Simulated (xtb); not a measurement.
Here is a job for xtb.
```
$ xtb mol.xyz --gfn 2 --uhf 1 --etemp 1000 --json

# file mol.xyz
9

C     -0.00416143     0.00641022     0.41862519
C     -0.00209261    -0.80382943    -0.82333579
C      0.01842575     0.69136568    -0.93155815
C     -0.01651474     0.03981632     1.67974132
H     -0.91334012    -1.32667342    -1.07822748
H      0.90024908    -1.35023006    -1.05983839
H      0.93730161     1.18394500    -1.21299360
H     -0.88145279     1.20756873    -1.23143505
H     -0.01669960     0.68281303     2.52165902
```

Question: Estimate the partial charges in atom order that xtb with GFN2-xTB returns for this input.

Answer: C1 0.02, C2 -0.05, C3 -0.06, C4 -0.14, H5 0.04, H6 0.04, H7 0.04, H8 0.04, H9 0.06

Question: What is the computed dipole moment (GFN2-xTB)?

Answer: 1.15 D

Question: Predict the total energy (a free energy at this electronic temperature) from GFN2-xTB.

Answer: -10.9509 Eh
